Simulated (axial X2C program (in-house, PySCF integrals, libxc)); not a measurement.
# Estimating the spin–orbit splitting of the π levels of HAt

Calculated with an in-house relativistic program for diatomic molecules. Spin-free means the one-electron spin-free X2C Hamiltonian; two-component (2c) means X2C with spin–orbit coupling and atomic mean-field two-electron Coulomb and Gaunt terms, so the difference of the two also holds small scalar two-electron terms. Basis: At dyall-v3z [12s14p10d5f], H dyall-v3z [6s2p1d] (cores contracted in-house); Gaussian nuclei, density fitting, unrestricted open shells. Masses: At 209.987 u, H 1.008 u.

Hartree–Fock at 1.730 Å, closed shell. Valence p splittings ε(p3/2) − ε(p1/2) of spherical Dirac–Hartree–Fock atoms with fractionally filled p shells: At 6p 3.442 eV.

```tsv
filled π level (eV), spin-free	H p share	At p share
-9.97	0.02	0.97
```

Question: In first order a p shell splits by 3ζ/2 and a π orbital by ζ. Estimate the splitting of each π level from the shares.

Answer: level -9.97 eV: (2/3) × (0.97 × 3.442) = 2.24 eV.

The two-component Hartree–Fock calculation gives:

```json
{"ε(ω = 1/2) (eV)": "-10.857", "σ share of it": "0.20", "ε(ω = 3/2) (eV)": "-8.943", "splitting (eV)": "1.91", "estimate (eV)": "2.24"}
```

The estimate leaves out the mixing of π1/2 with σ1/2 levels, which pushes the ω = 1/2 spinor up or down, the d and f parts of the orbital, small shares of the strongly split outer-core p shell of a metal, the Gaunt term (absent from the atomic values), and the change of the atomic p orbitals with charge; Löwdin shares depend on the basis.

Run times: 3 timed runs behind this (inputs of 2 atoms) needed 1.6 to 23 s of wall time each, on one thread (processor not recorded).
